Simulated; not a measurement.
Starting geometry of a relaxation: SnH3F, start shape: square planar, trans F/H, H/H.

```xyz
5

Sn     0.0000     0.0546     0.0000
H      1.7861     0.0546     0.0000
H      0.0000     1.8407     0.0000
H     -1.7861     0.0546     0.0000
F      0.0000    -2.0046     0.0000
```
Charge 0, spin multiplicity 1.

Problem. Where does a relaxation with PBE/def2-TZVP with def2 ECPs, restricted as run take it?

Solution. After 6 energy evaluations the energy has fallen by 3.98 kcal/mol and the intended bonds are there, in a shape that is four-coordinate with largest angles of 180° and 165°, trans F/H, H/H. The end point (C2v): first-order saddle, 775i cm⁻¹. The lowest imaginary mode moves mainly H3, H2, H4. The symmetry of the start probably held the run here.
Followed downhill from there, the structure relaxes by a further 48.1 kcal/mol and now the bonds are those of the previous point, in a shape that is tetrahedral (now against before: H–Sn 1.72 against 1.74/1.80 Å; F–Sn 1.95 against 2.02 Å; bond angles changing by up to 75°, for the trans F–Sn–H angle). The end point (C3v): minimum.

Final distances Sn1–H2 1.715 Å, Sn1–H3 1.715 Å, Sn1–H4 1.715 Å, Sn1–F5 1.951 Å; angles at Sn1 105, 105, 105, 114, 114, 114°.

Bonds are judged by distance (1.2 times the sum of covalent radii, 1.32 for bridging hydrogen, 1.5 where pieces are held stiffly; atoms across a flat four-ring of two O, N, S or halogen bridges, and doubly bridged s-block atoms, are not joined).
